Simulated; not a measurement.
Isolated molecules relaxed with PBE0-D4/def2-TZVP; ΔE leaves out vibrations. CCSD(T)/CBS adds triple-zeta CCSD(T) − MP2 to the extrapolated MP2 energy (def2 sets, frozen cores). Functionals use def2-TZVPP. B3LYP here is the variant with VWN-RPA as its local correlation; programs differ in this. One conformer a species, not always the lowest.

Reaction (formal exchange of groups at the Si–C bond): `O[Si](F)(Cl)CS` + `CNC(C)C` → `CN[Si](O)(F)Cl` + `CC(C)CS`

`O[Si](F)(Cl)CS`:

```xyz
10

O     0.173    1.452   -0.907
Si   -0.296    0.683    0.442
F    -1.734    1.194    0.890
Cl    0.960    1.109    1.990
C    -0.384   -1.125    0.076
S     1.186   -1.793   -0.537
H     0.504    2.349   -0.850
H    -0.599   -1.663    1.003
H    -1.201   -1.337   -0.618
H     1.391   -0.868   -1.488
```

`CNC(C)C`:

Cartesian coordinates in Å:
```
C -0.117 1.981 0.515
N -0.715 0.835 -0.128
C -0.145 -0.454 0.231
C -0.991 -1.551 -0.390
C 1.326 -0.625 -0.141
H -0.651 2.885 0.216
H -0.226 1.883 1.600
H 0.952 2.137 0.303
H -0.695 0.945 -1.135
H -0.231 -0.530 1.323
H -0.637 -2.540 -0.092
H -0.943 -1.499 -1.483
H -2.035 -1.444 -0.093
H 1.703 -1.597 0.188
H 1.954 0.143 0.314
H 1.453 -0.568 -1.228
```

`CN[Si](O)(F)Cl`:

Cartesian coordinates in Å:
```
C -0.743 -1.241 -0.546
N -0.144 -0.523 0.564
Si 0.788 0.871 0.391
O -0.016 2.065 -0.360
F 1.228 1.276 1.861
Cl 2.491 0.653 -0.705
H -0.956 -0.545 -1.360
H -0.094 -2.027 -0.946
H -1.693 -1.694 -0.248
H 0.033 -1.095 1.375
H -0.894 2.261 -0.026
```

`CC(C)CS`:

Z-matrix (Å, degrees):
```
C
C 1 1.520
H 1 1.095 2 110.8
H 1 1.092 2 111.6 3 -120.7
H 1 1.092 2 110.9 3 119.4
C 2 1.523 1 110.9 3 -63.2
C 2 1.524 1 112.1 3 59.3
H 2 1.096 1 108.3 3 177.7
H 6 1.093 2 111.0 1 -58.0
H 6 1.095 2 110.9 1 61.5
H 6 1.093 2 111.5 1 -178.3
S 7 1.812 2 116.0 1 64.9
H 7 1.093 2 109.8 1 -177.6
H 7 1.094 2 110.7 1 -60.0
H 12 1.341 7 97.7 2 -73.9
```

```
             level  ΔE (kJ/mol)  difference from CCSD(T)/CBS
            PBE-D4        -79.4                         11.6
         r2SCAN-D4        -87.2                          3.8
           PBE0-D4        -84.4                          6.6
          B3LYP-D4        -86.9                          4.1
           ωB97X-V        -86.1                          4.9
           ωB97M-V        -86.9                          4.1
            B2PLYP        -89.8                          1.2
               PBE        -79.4                         11.6
            r2SCAN        -87.1                          3.9
              PBE0        -84.3                          6.7
             B3LYP        -86.8                          4.2
     HF/def2-TZVPP        -96.8                         -5.8
    MP2/def2-TZVPP        -93.9                         -2.9
SCS-MP2/def2-TZVPP        -93.5                         -2.5
   CCSD/def2-TZVPP        -91.8                         -0.8
CCSD(T)/def2-TZVPP        -90.3                          0.7
     HF/def2-QZVPP        -97.7                         -6.7
    MP2/def2-QZVPP        -94.6                         -3.6
SCS-MP2/def2-QZVPP        -94.3                         -3.3
      HF/CBS(def2)        -97.8                         -6.8
     MP2/CBS(def2)        -94.6                         -3.6
    CCSD/CBS(def2)        -92.4                         -1.4
       CCSD(T)/CBS        -91.0                            0
```

Largest T1 diagnostic among the species: 0.011.

From PBE to PBE0 (25 % exact exchange), in def2-TZVPP and without D4, ΔE moves by −5.0 kJ/mol.

CCSD(T)/CBS has its own doubt, a few kJ/mol and more with outer-core shells, so smaller differences from it don't rank the levels.

Wall times of runs on species here (10 to 16 atoms): PBE-D4/def2-TZVPP single point (4 runs), 2.7 to 24 s each on 2 to 4 threads, plus one NVIDIA H100 GPU for one of the runs; r2SCAN-D4/def2-TZVPP single point (4 runs), 4.7 to 19 s each on 2 to 4 threads, plus one NVIDIA H100 GPU for one of the runs; B97M-V/def2-TZVPP single point, 7.5 s on 4 threads; wB97M-V/def2-TZVPP single point (4 runs), 11 to 14 s each on 2 to 4 threads, plus one NVIDIA H100 GPU for one of the runs; PBE0-D4/def2-TZVP relaxation (4 runs), 30 to 67 s each on 2 to 4 threads, plus one NVIDIA H100 GPU for one of the runs; CCSD(T)/def2-TZVPP single point (4 runs), 17 s to 9.6 min each on 2 to 4 threads, plus one NVIDIA H100 GPU for one of the runs. They ran on various AMD EPYC, Arm Neoverse and Intel Xeon processors (where recorded). Some hosts and some GPUs were shared, so the times are rough. The program was a development build.
